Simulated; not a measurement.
## Molecular dynamics of HPb₁₈O

Input file:

```yaml
accuracy: low
crystal:
  lattice:
    - [14.85, 0.0, 0.0]
    - [0.0, 7.000357, 0.0]
    - [0.0, 0.0, 16.500179]
  atoms:
    - { symbol: Pb, position: [0.0, 0.0, 0.0606054] }
    - { symbol: Pb, position: [0.3333333, 0.0, 0.0606054] }
    - { symbol: Pb, position: [0.6666667, 0.0, 0.0606054] }
    - { symbol: Pb, position: [0.0, 0.5, 0.0606054] }
    - { symbol: Pb, position: [0.3333333, 0.5, 0.0606054] }
    - { symbol: Pb, position: [0.6666667, 0.5, 0.0606054] }
    - { symbol: Pb, position: [0.1666667, 0.25, 0.1666703] }
    - { symbol: Pb, position: [0.5, 0.25, 0.1666703] }
    - { symbol: Pb, position: [0.8333333, 0.25, 0.1666703] }
    - { symbol: Pb, position: [0.1666667, 0.75, 0.1666703] }
    - { symbol: Pb, position: [0.5, 0.75, 0.1666703] }
    - { symbol: Pb, position: [0.8333333, 0.75, 0.1666703] }
    - { symbol: Pb, position: [0.0, 0.0, 0.2727351] }
    - { symbol: Pb, position: [0.3333333, 0.0, 0.2727351] }
    - { symbol: Pb, position: [0.6666667, 0.0, 0.2727351] }
    - { symbol: Pb, position: [0.0, 0.5, 0.2727351] }
    - { symbol: Pb, position: [0.3333333, 0.5, 0.2727351] }
    - { symbol: Pb, position: [0.6666667, 0.5, 0.2727351] }
    - { symbol: O, position: [0.3294711, 0.0021646, 0.5397026] }
    - { symbol: H, position: [0.3429977, -0.0296661, 0.5960656] }
basis:
  ecutwfc: 420.0
kpoints:
  mp_grid: { grid: [1, 2, 1] }
hamiltonian:
  xc: pbe
scf:
  occupations: { method: fermi_dirac, width: 0.15 }
  lower_state_search: "off"
md:
  timestep: 0.5
  n_steps: 500
  ensemble: nve
  initial_velocities: zero
  seed: 371918
  initial_site_velocities:
    - { site: 18, velocity: [0.0, 0.0, -0.030128] }
    - { site: 19, velocity: [0.0, 0.0, -0.030128] }
  constraints: [{ sites: [0, 1, 2, 3, 4, 5] }]
```

Run as:

```bash
$ dft run input.yaml --threads 4 --pin off --max-ram 10240MiB --backend cpu --events-out ev --progress --plain --runs-dir out
```

It starts from an unrelaxed structure (largest force component 0.57 eV/Å).

Output, in part (step lines):

```
md step     0: t =     0.00 fs  T =   442.1 K  F+E_penalty+E_count = -214891.86844163 eV  E_kin = 0.799976 eV  conserved = -214891.06846550 eV  (17 SCF iters)
md step     1: t =     0.50 fs  T =   443.6 K  F+E_penalty+E_count = -214891.87118264 eV  E_kin = 0.802717 eV  conserved = -214891.06846604 eV  (8 SCF iters)
md step     2: t =     1.00 fs  T =   445.1 K  F+E_penalty+E_count = -214891.87400980 eV  E_kin = 0.805543 eV  conserved = -214891.06846716 eV  (8 SCF iters)
md step     3: t =     1.50 fs  T =   446.7 K  F+E_penalty+E_count = -214891.87690832 eV  E_kin = 0.808440 eV  conserved = -214891.06846847 eV  (8 SCF iters)
md step     4: t =     2.00 fs  T =   448.4 K  F+E_penalty+E_count = -214891.87986059 eV  E_kin = 0.811391 eV  conserved = -214891.06846940 eV  (8 SCF iters)
md step     5: t =     2.50 fs  T =   450.0 K  F+E_penalty+E_count = -214891.88285474 eV  E_kin = 0.814385 eV  conserved = -214891.06846992 eV  (3 SCF iters)
md step     6: t =     3.00 fs  T =   451.7 K  F+E_penalty+E_count = -214891.88589082 eV  E_kin = 0.817421 eV  conserved = -214891.06846962 eV  (4 SCF iters)
md step     7: t =     3.50 fs  T =   453.4 K  F+E_penalty+E_count = -214891.88898137 eV  E_kin = 0.820513 eV  conserved = -214891.06846830 eV  (3 SCF iters)
[... lines left out ...]
md step   499: t =   249.50 fs  T =   357.3 K  F+E_penalty+E_count = -214891.71502244 eV  E_kin = 0.646561 eV  conserved = -214891.06846145 eV  (4 SCF iters)
md step   500: t =   250.00 fs  T =   358.0 K  F+E_penalty+E_count = -214891.71636989 eV  E_kin = 0.647902 eV  conserved = -214891.06846813 eV  (6 SCF iters)
```

The steps, from the saved trajectory:

```
time (fs)  T (K)  potential energy less start (eV)  conserved less start (meV/atom)
      0.0    442                             0.000                             0.00
      8.0    471                            -0.052                             0.00
     16.0    512                            -0.126                             0.00
     24.0    572                            -0.235                             0.00
     32.0    666                            -0.405                             0.00
     40.0    833                            -0.707                             0.00
     48.0   1134                            -1.253                             0.00
     56.0   1455                            -1.834                            -0.02
     64.0   1199                            -1.372                            -0.06
     72.0    329                             0.206                             0.06
     80.0   1419                            -1.768                            -0.06
     88.0   1405                            -1.743                             0.00
     96.0   1168                            -1.313                             0.00
    104.0    991                            -0.994                             0.00
    112.0    832                            -0.705                             0.00
    120.0    731                            -0.522                             0.00
    128.0    682                            -0.435                             0.00
    136.0    657                            -0.389                             0.00
    144.0    638                            -0.355                             0.00
    152.0    621                            -0.323                             0.00
    160.0    602                            -0.289                             0.00
    168.0    581                            -0.252                             0.00
    176.0    556                            -0.207                             0.00
    184.0    527                            -0.153                             0.00
    192.0    492                            -0.091                             0.00
    200.0    455                            -0.023                             0.00
    208.0    418                             0.044                             0.00
    216.0    387                             0.100                             0.00
    224.0    364                             0.141                             0.00
    232.0    352                             0.164                             0.00
    240.0    349                             0.169                             0.00
    248.0    355                             0.157                             0.00
```

The run went to its last step. The conserved energy stayed within 0.071 meV per atom of its start (net change -0.0001 meV per atom), so the integration is sound. A run of 0.25 ps of so small a system gives no equilibrium averages. Limits of this set-up: coarse k mesh, thin slab, slab without dipole correction, odd electron count without spin, low accuracy level.

Mean squared displacements from the first frame to the last: Pb 0.08 Å², O 3.62 Å², H 1.30 Å².

Last frame:

```xyz
20
Lattice="14.8500 0.0000 0.0000 0.0000 7.0004 0.0000 0.0000 0.0000 16.5002" Properties=species:S:1:pos:R:3
Pb 0.000 0.000 1.000
Pb 4.950 0.000 1.000
Pb 9.900 0.000 1.000
Pb 0.000 3.500 1.000
Pb 4.950 3.500 1.000
Pb 9.900 3.500 1.000
Pb 2.426 1.775 2.631
Pb 7.477 1.778 2.631
Pb 12.375 1.769 2.649
Pb 2.428 5.223 2.631
Pb 7.473 5.224 2.631
Pb 12.375 5.231 2.647
Pb 0.036 -0.001 4.038
Pb 4.954 0.001 3.891
Pb 9.863 -0.001 4.040
Pb 0.012 3.500 4.048
Pb 4.951 3.492 4.127
Pb 9.887 3.501 4.049
O 4.738 0.267 10.785
H 5.399 -0.444 10.906
```

Run time: 37 min on 4 threads of Intel(R) Xeon(R) Platinum 8488C (Sapphire Rapids), on a shared host, peak memory 3.3 GiB.
